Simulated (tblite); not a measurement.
Compound: C8H8SSi.
Z-matrix (Å and degrees, GFN2-xTB geometry), rows numbered from 1:
```
S 
C   1  1.7728
C   2  1.3910  1  120.81
C   3  1.3817  2  120.22  1   179.86
C   4  1.3893  3  120.47  2     0.09
C   5  1.3790  4  119.97  3    -0.03
C   2  1.3918  1  119.61  3   179.93
C   7  1.4538  2  125.29  1     0.14
C   8  1.3382  7  116.67  2   179.83
Si  9  1.8824  8  110.65  7     0.03
H   1  1.3324  2   95.71  3    -0.02
H   3  1.0816  2  119.95  1    -0.07
H   4  1.0802  3  119.31  2  -179.86
H   5  1.0802  4  119.90  3   179.93
H   8  1.0816  7  119.02  2    -0.08
H   9  1.0773  8  121.72  7  -179.81
H  10  1.4640  6  112.71  5    64.02
H  10  1.4641  6  112.70  5   -64.08
```

Calculated harmonic vibrations of the isolated species, GFN2-xTB (tblite), most abundant isotopes, no scaling. Errors from tens to a few hundred cm⁻¹ against measured bands are possible. Modes of hydrogen on silicon and sulfur can be 10 to 20 % off. One conformer, not necessarily the lowest.

Harmonic wavenumbers (cm⁻¹): 92.7, 155.8, 183.6, 193.3, 225.2, 307.3, 353.9, 375.3, 430.1, 442.5, 464.4, 526.7, 527.1, 537.8, 603.0, 651.0, 659.1, 755.4, 758.6, 773.9, 796.1, 801.5, 832.0, 871.3, 885.9, 911.1, 916.6, 1069.1, 1112.5, 1121.5, 1177.4, 1212.5, 1232.8, 1299.3, 1337.8, 1412.1, 1427.3, 1552.4, 1572.1, 1592.2, 2248.3, 2253.5, 2422.3, 3058.1, 3060.4, 3073.0, 3085.3, 3098.7.

A = 1648, B = 849.1, C = 564.1 MHz; mass 164.012 u (most abundant isotopes); point group Cs, symmetry number 1.

Problem. Zero-point energy?

Solution. ½Σν̃ = 27225 cm⁻¹ = 77.84 kcal/mol.

Problem. What is S at 400 K and 1 bar for an ideal gas of classical rigid rotors and harmonic oscillators?

Solution. Translation 42.68, rotation 31.26, vibration 35.06: S = 109.0 cal/(mol K).

Problem. And Cp and H(400 K) − H(0)?

Solution. Cp = 51.51 cal/(mol K), of which vibrations give 43.56 (their classical limit is 48 R = 95.4); H(400 K) − H(0) = 11.41 kcal/mol without the zero-point energy, 8.23 from vibrations.

Problem. What must be added to the electronic energy to get the Gibbs energy at 400 K and 1 bar?

Solution. ZPE + [H(400 K) − H(0)] − T·S = 77.84 + 11.41 − 43.60 = 45.65 kcal/mol.

Problem. How do the functions run with temperature in this model?

Solution. 
```csv
T (K),S (cal/(mol K)),Cp (cal/(mol K)),H − H(0) (kcal/mol),G − H(0) (kcal/mol),ln q(vib)
100,67.0,15.8,1.08,-5.62,0.63
200,81.8,28.5,3.28,-13.07,2.45
300,95.7,41.0,6.77,-21.95,4.76
500,121.4,59.9,17.00,-43.72,9.90
800,153.5,76.1,37.65,-85.15,17.58
1000,171.2,82.6,53.55,-117.66,22.33
```

q(vib) and H(0) count from the zero-point level.

Problem. Blend soft modes into free rotors: weight 1/[1 + (100 cm⁻¹/ν̃)⁴] for the oscillator and the rest for a rotor with moment μB/(μ + B), μ = h/(8π²ν), B = 10⁻⁴⁴ kg m². What vibrational entropy results?

Solution. 34.41 cal/(mol K) in place of 35.06, which changes −T·S at 400 K by +0.26 kcal/mol.

Hindered rotation and anharmonicity are outside this model. Other conformers, if any are populated, would add a mixing term that is left out.

Timing: the GFN2-xTB harmonic vibrations run behind this (18 atoms in its input) needed 0.92 s on one thread of Arm Neoverse V1. The host was shared with other jobs, which can slow a run.
